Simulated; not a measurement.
Reactions of BH6SbSi (`[BH2][SbH][SiH3]`).

Calculated with an electronic-structure code (gas phase, PBE0-D4/def2-TZVP geometries, no zero-point term in ΔE). CCSD(T)/CBS is the MP2 limit (def2-TZVPP, def2-QZVPP) plus CCSD(T) − MP2 in def2-TZVPP, frozen cores. This one scheme is used for every species. Elements past krypton have def2 core potentials. For As, Ge, Sb, Te outer-core shells are correlated without core-valence functions, which leaves a few kJ/mol of doubt a bond. Scalar relativity is left out up to krypton. One conformer a species, not always the lowest.

**Question.** Order these by ΔE at CCSD(T)/CBS, lowest first. (Estimate.)
A. `[BH2][SbH][SiH3]` + `BN` → `[NH2][SbH][SiH3]` + `BB`
B. `[BH2][SbH][SiH3]` + `C1O[AsH][SiH2]1` → `BC1O[AsH][SiH2]1` + `[SiH3][SbH2]`
C. `[BH2][SbH][SiH3]` + `[F][GeH2][SiH2][SiH3]` → `[BH2][GeH2][SiH2][SiH3]` + `[F][SbH][SiH3]`
D. `[BH2][SbH][SiH3]` + ethanol → `CC[O][SbH][SiH3]` + BH₃
E. `[BH2][SbH][SiH3]` + H₂O → `[OH][SbH][SiH3]` + BH₃
F. `[BH2][SbH][SiH3]` + H₂Te → `[BH2][SbH][TeH]` + SiH₄
G. `[BH2][SbH][SiH3]` + `[SiH3]SC[SiH2]Cl` → `[SiH3][S][SbH][SiH3]` + `BC[SiH2]Cl`

**Answer.** G (-1.19 eV), F (-0.48 eV), B (-0.03 eV), D (+0.33 eV), E (+0.42 eV), C (+0.53 eV), A (+2.07 eV).

Largest T1 diagnostic: 0.015, for `[BH2][SbH][SiH3]`.

Wall-clock times of runs on species here: PBE0-D4/def2-TZVP vibrational analysis (15 runs), 0.8 s to 5.6 min each. They ran on 2 to 4 threads of various Arm Neoverse and Intel Xeon processors (where recorded). Some shared hosts; development build.
